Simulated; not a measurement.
Results of a calculation; reference values are marked as such.
Cr4+, 20 electrons, occupied as [Ar] 3d2. Level of theory: non-relativistic Kohn-Sham, BLYP, spin-unpolarised, spherical densities, point nucleus (a radial shooting solver on a logarithmic mesh with Libxc functionals).

Normalised radial functions P(r) = r R(r), r in bohr:

| r | 3d |
|---|---|
| 0.003104 | 0.0000 |
| 0.003528 | 0.0000 |
| 0.004042 | 0.0000 |
| 0.004593 | 0.0000 |
| 0.005221 | 0.0000 |
| 0.005981 | 0.0000 |
| 0.006798 | 0.0000 |
| 0.007726 | 0.0001 |
| 0.008781 | 0.0001 |
| 0.01006 | 0.0001 |
| 0.01143 | 0.0002 |
| 0.013 | 0.0002 |
| 0.01489 | 0.0004 |
| 0.01692 | 0.0005 |
| 0.01923 | 0.0007 |
| 0.02204 | 0.0011 |
| 0.02504 | 0.0016 |
| 0.02846 | 0.0023 |
| 0.03261 | 0.0033 |
| 0.03706 | 0.0047 |
| 0.04212 | 0.0066 |
| 0.04826 | 0.0095 |
| 0.05485 | 0.0133 |
| 0.06234 | 0.0184 |
| 0.07142 | 0.0260 |
| 0.08118 | 0.0357 |
| 0.09226 | 0.0486 |
| 0.1057 | 0.0667 |
| 0.1201 | 0.0891 |
| 0.1365 | 0.1177 |
| 0.1552 | 0.1536 |
| 0.1778 | 0.2011 |
| 0.2021 | 0.2554 |
| 0.2297 | 0.3196 |
| 0.2631 | 0.3983 |
| 0.2991 | 0.4812 |
| 0.3399 | 0.5703 |
| 0.3894 | 0.6681 |
| 0.4426 | 0.7580 |
| 0.503 | 0.8403 |
| 0.5763 | 0.9127 |
| 0.655 | 0.9595 |
| 0.7444 | 0.9795 |
| 0.8529 | 0.9674 |
| 0.9694 | 0.9242 |
| 1.102 | 0.8528 |
| 1.262 | 0.7517 |
| 1.435 | 0.6402 |
| 1.63 | 0.5214 |
| 1.868 | 0.3968 |
| 2.123 | 0.2895 |
| 2.413 | 0.1978 |
| 2.743 | 0.1250 |
| 3.142 | 0.0692 |
| 3.571 | 0.0355 |
| 4.059 | 0.0161 |
| 4.65 | 0.0060 |
| 5.285 | 0.0020 |
| 6.007 | 0.0006 |
| 6.882 | 0.0001 |
| 7.822 | 0.0000 |

3d: eigenvalue -58.247 eV, 0 radial nodes, <r> = 1.02 bohr, 90 % of the charge inside 1.67 bohr.

The run behind this took 0.07 s of wall time on one thread (processor not recorded).
